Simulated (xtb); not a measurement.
xtb input:

```bash
xtb mol.xyz --gfn 2 --ohess tight --chrg 1 --uhf 1
```
mol.xyz:
```
3

Ge     0.03061809    -0.02141202     0.77849119
F      0.65989547     1.15728631    -0.38965509
F     -0.61677979    -1.13096218    -0.40237188
```

### Question
What final total energy does it print?

### Answer
-10.89886 Eh (GFN2-xTB).
